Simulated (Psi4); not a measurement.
Here is a job for Psi4.
```
memory 2 GB

molecule mol {
0 3
Se    0.000000   -0.000000    0.000000
F     1.112814    1.521769   -0.007870
F     1.521789   -1.112795    0.006445
F    -1.112814   -1.521769    0.007870
F    -1.521789    1.112795   -0.006445
}

set {
  basis 6-31g**
  reference uks
  scf_type pk
  puream true
  d_convergence 1e-8
  dft_radial_points 99
  dft_spherical_points 590
}

energy('pbe0')
print_variables()
```

**Question.** What does this run give for the <S^2>, dipole moment, nuclear repulsion energy?

**Answer.** 
```yaml
"<S^2>": 2.013
dipole_moment: 0.00 D
nuclear_repulsion_energy: 430.6107 Eh
```

The run takes SeF4 as a triplet in a nearly square-planar shape, whose inversion centre makes the dipole moment zero. This is an excited state: the ground state is a see-saw-shaped singlet, which is polar. The SCF solution isn't shown to be the lowest triplet either.
